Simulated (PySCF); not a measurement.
Someone meant to run HF/STO-3G (PySCF) on Cl$_{2}$Ge, charge +1, doublet, at a GFN2-xTB geometry (a state made from the parent by changing its charge; the spin is typed, not shown lowest).

The PySCF input:
```python
from pyscf import gto, scf

mol = gto.Mole()
mol.atom = '''
    Ge   -0.000247   -0.007116    0.537001
    Cl    1.142035    1.439065   -0.485908
    Cl   -1.141571   -1.425671   -0.524917
'''
mol.basis = 'sto-3g'
mol.charge = 1
mol.spin = 1
mol.verbose = 5
mol.build()

mf = scf.RHF(mol)
mf.kernel()
mf.analyze()
```

What the program printed (banner, timings and long lists left out):

```
PySCF version 2.14.0

[INPUT] verbose = 5
[INPUT] max_memory = 4000
[INPUT] num. atoms = 3
[INPUT] num. electrons = 65
[INPUT] charge = 1
[INPUT] spin (= nelec alpha-beta = 2S) = 1
[INPUT] symmetry False subgroup None
[INPUT] Mole.unit = angstrom
[INPUT] Symbol           X                Y                Z      unit          X                Y                Z       unit  Magmom
[...]
[INPUT] ---------------- BASIS SET ----------------
[INPUT] l, kappa, [nprim/nctr], expnt,             c_1 c_2 ...
[INPUT] Cl
[...]
                                109.5358542       0.5353281423
                                29.64467686       0.4446345422
[...]
                                9.053563477       0.3995128261
                                2.944499834       0.7001154689
[...]
                                0.5940934274      0.2255954336
                                0.232524141       0.900398426
[...]
                                9.053563477       0.6076837186
                                2.944499834       0.3919573931
[...]
                                0.5940934274      0.5951670053
                                0.232524141       0.462001012
[INPUT] Ge
[...]
                                400.0741292       0.5353281423
                                108.2756726       0.4446345422
[...]
                                41.91853304       0.3995128261
                                13.63320795       0.7001154689
[...]
                                4.33043264        0.2175436044
                                1.670815538       0.9166769611
[...]
                                0.363834215       0.0196064117
                                0.1606730254      1.131034442
[...]
                                41.91853304       0.6076837186
                                13.63320795       0.3919573931
[...]
                                4.33043264        0.5777664691
                                1.670815538       0.4846460366
[...]
                                0.363834215       0.5715227604
                                0.1606730254      0.5498949471
[...]
                                4.33043264        0.6555473627
                                1.670815538       0.286573259

nuclear repulsion = 314.898696453563
number of shells = 18
number of NR pGTOs = 108
number of NR cGTOs = 36
basis = sto-3g
ecp = {}

******** <class 'pyscf.scf.rohf.ROHF'> ********
method = ROHF
initial guess = minao
damping factor = 0
level_shift factor = 0
[...]
converged SCF energy = -2960.72108698962
Total Energy =                       -2960.721086989615287
[...]
1 Cl 1s          0.00006  -0.00000  -0.00008  -0.00000   0.00030
1 Cl 2s          0.00095  -0.00000   0.00196   0.00000  -0.00533
1 Cl 3s          0.04489  -0.00000  -0.01367  -0.00000   0.11817
1 Cl 2px        -0.00196  -0.00314  -0.00158   0.00306   0.00554
1 Cl 2py        -0.00242   0.00250  -0.00203  -0.00244   0.00697
1 Cl 2pz        -0.00268   0.00003   0.00409  -0.00003  -0.00212
1 Cl 3px         0.32420   0.55242   0.11717  -0.19434  -0.25719
1 Cl 3py         0.40070  -0.44028   0.15086   0.15489  -0.32395
1 Cl 3pz         0.47874  -0.00558  -0.30385   0.00196   0.09881
2 Cl 1s         -0.00006   0.00000  -0.00008  -0.00000   0.00030
2 Cl 2s         -0.00095   0.00000   0.00196   0.00000  -0.00533
2 Cl 3s         -0.04489   0.00000  -0.01367  -0.00000   0.11817
2 Cl 2px        -0.00196   0.00314   0.00158   0.00306  -0.00553
2 Cl 2py        -0.00249  -0.00250   0.00193  -0.00244  -0.00691
2 Cl 2pz         0.00261  -0.00003   0.00414  -0.00003  -0.00231
2 Cl 3px         0.32463  -0.55242  -0.11689  -0.19434   0.25710
2 Cl 3py         0.41324   0.44028  -0.14276   0.15489   0.32121
2 Cl 3pz        -0.46765   0.00558  -0.30785   0.00196   0.10760
               #36
0 Ge 1s          0.00000
0 Ge 2s         -0.00000
0 Ge 3s          0.00000
0 Ge 4s         -0.00000
0 Ge 2px         0.00105
0 Ge 2py         0.00132
0 Ge 2pz         0.00002
0 Ge 3px        -0.01549
0 Ge 3py        -0.01944
0 Ge 3pz        -0.00026
0 Ge 4px         0.50873
0 Ge 4py         0.63819
0 Ge 4pz         0.00869
0 Ge 3dxy        0.00059
0 Ge 3dyz       -0.05397
0 Ge 3dz^2      -0.00127
0 Ge 3dxz       -0.04303
0 Ge 3dx2-y2    -0.00070
1 Cl 1s         -0.00032
1 Cl 2s          0.00563
1 Cl 3s         -0.13841
1 Cl 2px        -0.00424
1 Cl 2py        -0.00539
1 Cl 2pz         0.00588
1 Cl 3px         0.17751
1 Cl 3py         0.22588
1 Cl 3pz        -0.24985
2 Cl 1s          0.00032
2 Cl 2s         -0.00563
2 Cl 3s          0.13841
2 Cl 2px        -0.00423
2 Cl 2py        -0.00523
2 Cl 2pz        -0.00602
2 Cl 3px         0.17727
2 Cl 3py         0.21918
2 Cl 3pz         0.25591
 ** Mulliken pop on meta-lowdin orthogonal AOs  **
 ** Mulliken pop  **
[...]
 ** Mulliken atomic charges  **
charge of    0Ge =      1.05822
charge of    1Cl =     -0.02911
charge of    2Cl =     -0.02911

WARN: System has nonzero charge 1; the dipole moment is origin-dependent.
Location of origin: [0. 0. 0.]

Dipole moment(X, Y, Z, Debye): -0.00147, -0.04223,  3.18680
```

What went wrong, and how is it mended?

A restricted method was typed for an open shell. The run ends without an error, but with the result of another method (restricted open-shell): -2960.72109 Eh against -2960.72351 Eh for the correct input (1.52 kcal/mol). Signs: <S^2> 0.75 in place of 0.76. Mend: use the unrestricted one.
```diff
-mf = scf.RHF(mol)
+mf = scf.UHF(mol)
 mf.kernel()
```
